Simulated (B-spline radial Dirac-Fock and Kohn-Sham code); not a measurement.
## Auger decay of the 2p1/2 hole in Sg⁵⁺

System: seaborgium as Sg⁵⁺, configuration 1s2 2s2 2p6 3s2 3p6 3d10 4s2 4p6 4d10 4f14 5s2 5p6 5d10 5f14 6s2 6p6 6d1 (predicted ground configuration).

Method: independent-particle radiative and Coulomb Auger rates from relativistic LDA hole-state orbitals, with Dirac-Fock energies. Computed with a radial atomic solver. Kinetic energies are configuration averages from the vacuum level; the two-hole energies are estimated from single-hole states.

| transition | kinetic energy (eV) | width (meV) | share (%) |
| --- | --- | --- | --- |
| L2-L3M3 | 1299.7 | 184 | 3.2 |
| L2-L3M4 | 1996.5 | 1190 | 21.0 |
| L2-L3M5 | 2355.1 | 247 | 4.3 |
| L2-L3N2 | 5508.9 | 289 | 5.1 |
| L2-L3N4 | 6398.7 | 258 | 4.5 |
| L2-M1M2 | 14633.2 | 193 | 3.4 |
| L2-M2M2 | 15080.8 | 189 | 3.3 |
| L2-M2M3 | 16998.3 | 388 | 6.8 |
| L2-M2M4 | 17722.0 | 157 | 2.8 |
| L2-M2M5 | 18052.6 | 201 | 3.5 |
| L2-M3M4 | 19614.1 | 166 | 2.9 |
| L2-M4M4 | 20324.3 | 104 | 1.8 |
| L2-M4M5 | 20667.2 | 410 | 7.2 |
| L2-M2N2 | 21188.5 | 86.7 | 1.5 |
| L2-M2N3 | 21724.3 | 106 | 1.9 |
| L2-M4N5 | 24780.2 | 103 | 1.8 |

Coster-Kronig rates are the weakest part of this model and often come out 1.5 to 2.5 times too large. The listed channels hold 75 % of the non-radiative rate. Summed by principal shells, of 5.68 eV in all: LMM 33.2 %, LLM 28.5 %, LMN 15.7 %, LLN 12.3 %, LMO 3.9 %, LLO 2.9 %.
